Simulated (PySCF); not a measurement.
Match the calculated data to a structure.

All candidates are C4H3F5O.

* Polarisability: 53.7 au [PBE0/def2-SVPD]
* Dipole: 2.26 D [PBE0/def2-SVPD]
* Triplet: lowest triplet excitation (Tamm–Dancoff): 7.91 eV [TDA PBE0/def2-SVPD]
* Rotational structure: rotational constants A, B, C: 1.841, 1.107, 0.971 GHz [GFN2-xTB]
* UV, strongest line: among the 8 lowest singlet transitions: S4 at 9.27 eV (134 nm, f = 0.046) [TDDFT PBE0/def2-SVPD]
* UV, first state: lowest singlet excitation: 8.58 eV (145 nm, f = 0.019) [TDDFT PBE0/def2-SVPD]

The electronic properties come from PySCF, for the isolated species, density fitting. Levels stand in brackets. Geometry: GFN2-xTB, one conformer, isolated molecule.

**Question.** Which candidate is it?
A. `FCC(F)(F)[C@@]1(F)O[C@@H]1F`
B. `FCO/C(F)=C\C(F)(F)F`
C. `FC(F)O/C=C\C(F)(F)F`

**Answer.** A. It is `FCC(F)(F)[C@@]1(F)O[C@@H]1F`. Numbering: `[F:1][CH2:2][C:3]([F:4])([F:5])[C@@:6]1([F:7])[O:8][C@@H:9]1[F:10]`. Its formula, C4H3F5O, gives 1 degree of unsaturation: 1 ring and 0 π bonds in the structure found. The optimised geometry has point group C1 and is an asymmetric top.

The others, at the same levels:
- `FCO/C(F)=C\C(F)(F)F` fails: its computed lowest singlet excitation is 7.08 eV (175 nm, f = 0.454) (against 8.58 eV), lowest triplet excitation (Tamm–Dancoff) is 4.32 eV (against 7.91 eV) and static isotropic polarisability is 58.9 au (against 53.7 au).
- `FC(F)O/C=C\C(F)(F)F` fails: its computed lowest singlet excitation is 6.99 eV (177 nm, f = 0.414) (against 8.58 eV), lowest triplet excitation (Tamm–Dancoff) is 4.13 eV (against 7.91 eV) and static isotropic polarisability is 59.3 au (against 53.7 au).

Each candidate is one conformer, not necessarily the lowest. The conformers computed, where there is a choice (atom-mapped SMILES and torsion angles):
- `[F:1][CH2:2][C:3]([F:4])([F:5])[C@@:6]1([F:7])[O:8][C@@H:9]1[F:10]`: F1–C2–C3–F4 -74°, C2–C3–C6–F7 53°
- `[F:1][CH2:2][O:3]/[C:4]([F:5])=[CH:6]\[C:7]([F:8])([F:9])[F:10]`: F1–C2–O3–C4 71°, C2–O3–C4–F5 14°, C4–C6–C7–F8 169°
- `[F:1][CH:2]([F:3])[O:4]/[CH:5]=[CH:6]\[C:7]([F:8])([F:9])[F:10]`: F1–C2–O4–C5 100°, C2–O4–C5–C6 -175°, C5–C6–C7–F8 -57°

Cost: 3 timed runs behind this (TDDFT PBE0/def2-SVPD; inputs of 13 atoms) needed 1.8 to 2 min of wall time each, on one thread of Arm Neoverse N1. The hosts were shared with other jobs.
